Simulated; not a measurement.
Cf2+, configuration [Rn] 5f10 (the NIST ground configuration). All-electron calculation, scalar-relativistic Kohn-Sham, SCAN, spin-polarised, spherical densities, finite nucleus; open shells are filled with parallel spins first (spin-orbit coupling, left out, can overturn this in heavy ions); meta-GGA in the generalised Kohn-Sham scheme; Fermi nuclear charge, rms radius 5.84 fm (estimated from 0.836 A^(1/3) + 0.57 fm). Program: a radial shooting solver on a logarithmic mesh with Libxc functionals.

Radial electron density D(r) = 4 pi r^2 rho(r):

```
   r/bohr * D(r) (the largest magnitude, 195, reaches the edge; | marks zero)
0.0006878 |    *
0.0009173 |       *
 0.001233 |          *
 0.001658 |               *
 0.002211 |                    *
 0.002973 |                          *
 0.003998 |                                *
 0.005375 |                                      *
 0.007168 |                                        *
 0.009638 |                                       *
  0.01296 |                                    *
  0.01728 |                                   *
  0.02324 |                                         *
  0.03124 |                                                   *
  0.04167 |                                                      *
  0.05602 |                                              *
  0.07531 |                                            *
   0.1013 |                                                    *
   0.1351 |                                               *
   0.1816 |                                  *
   0.2441 |                                      *
   0.3256 |                                 *
   0.4378 |                *
   0.5886 |             *
    0.785 |          *
    1.055 |     *
    1.419 |   *
    1.908 | *
    2.544 *
    3.421 *
    4.599 *
```

D(r) has 4 maxima, at r = 0.00752, 0.0385, 0.109, 0.264 bohr, and minima at 0.0156, 0.0679, 0.191 bohr, inside which lie 1.82, 10.71, 30.30 electrons.

Cost: the run behind this took 0.37 s of wall time on one thread (processor not recorded).
